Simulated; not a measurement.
Spin states of [RhH4]−, started tetrahedral. Each multiplicity (1, 3) was relaxed separately, from its own r2SCANh/def2-TZVPD with def2 ECPs geometry; that of the singlet:

```xyz
5

Rh     0.3669    -0.0091     0.2627
H     -0.6255    -0.1341     1.6093
H      1.3269     0.1168    -1.1072
H     -0.5619     1.0309    -0.3083
H     -0.5062    -1.0046    -0.4565
```

Charge -1. Energies are electronic, without zero-point terms. Runs at multiplicity 5 are not shown (unconverged, doubtful or too high), so this orders the listed states alone. The multiplicity alone is fixed; the spatial state is the one that the search reached.

Results with MP2/def2-TZVPD with def2 ECPs (restricted for the singlet, unrestricted otherwise):

```json
[
 {"state": "singlet", "ΔE (kcal/mol)": "0.0", "<S²> of the reference": "0.00", "point group": "C3v", "bonding": "same bonds, four-coordinate with largest angles of 144° and 144°", "Hessian": "minimum"},
 {"state": "triplet", "ΔE (kcal/mol)": "44.2", "<S²> of the reference": "2.06", "point group": "D2d", "bonding": "same bonds, four-coordinate with largest angles of 134° and 134°", "Hessian": "minimum"}
]
```

- singlet: distances Rh1–H2 1.748 Å, Rh1–H3 1.508 Å, Rh1–H4 1.508 Å, Rh1–H5 1.508 Å; angles at Rh1 61, 61, 61, 144, 144, 144°.
- triplet: distances Rh1–H2 1.570 Å, Rh1–H3 1.570 Å, Rh1–H4 1.570 Å, Rh1–H5 1.570 Å; angles at Rh1 99, 99, 99, 99, 134, 134°.

Spin–orbit coupling is left out, which matters for heavy atoms.
